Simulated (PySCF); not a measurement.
**Electron correlation in Po²⁺ (polonium, charge +2)**

[Xe] 4f14 5d10 6s1 6p3, high-spin 5S determinant (an excited configuration). Computed with PySCF 2.14 in def2-QZVPPD with the def2 core potential (60 electrons), with a scalar-relativistic core potential. Frozen: 5s2 5p6 5d10; 4 electrons correlated.

```csv
level,correlation energy (mhartree)
CCSD,-19.32
(T),-0.20
CCSD(T),-19.52
```

Diagnostics: T1 = 0.0014, D1 = 0.0031, largest double amplitude 0.026.

Is a single reference adequate?

Yes, within this model without spin-orbit coupling: T1 lies below 0.03 and no double amplitude reaches 0.07.

Spin-orbit coupling is strong in this species, so the high-spin LS determinant is a model state.
